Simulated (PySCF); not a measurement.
**How methods differ on the ionisation energy of Po⁺**

Po⁺ [Xe] 4f14 5d10 6s2 6p3 (4S) → Po²⁺ [Xe] 4f14 5d10 6s2 6p2 (3P), as a difference of total energies. Computed with PySCF 2.14 in x2c-TZVPPall (11s7p6d3f, 83 functions), with the spin-free X2C one-electron Hamiltonian (Gaussian nucleus). Correlated levels: valence: [Xe] 4f14 5d10 frozen; valence and next inner shell: [Kr] 4d10 4f14 frozen. The calculations carry no spin-orbit coupling.

```tsv
method	ionisation energy (eV)
UHF	17.520
LDA	18.093
PBE	17.885
PBE0	17.989
r2SCAN	18.108
wB97M-V	17.822
revPBE	17.827
r2SCANh	18.133
ROHF	17.531
MP2 (valence)	17.864
SCS-MP2 (valence)	17.756
MP2 (valence and next inner shell)	18.066
SCS-MP2 (valence and next inner shell)	17.884
```

Q: How much does correlation contribute at MP2 (valence and next inner shell)?

A: 18.066 − (17.520) = 0.546 eV, measured against UHF.

Spin-orbit coupling is strong in these open shells (close to jj coupling). The scalar numbers leave it out and a first-order estimate fails, so it can dominate the gap to the real levels.

Errors of the correlated levels include the incompleteness of this basis and the frozen core.

For comparison: 19.3 ± 1.7 eV (semi-empirical (NIST evaluation); NIST Atomic Spectra Database, ionization energies).
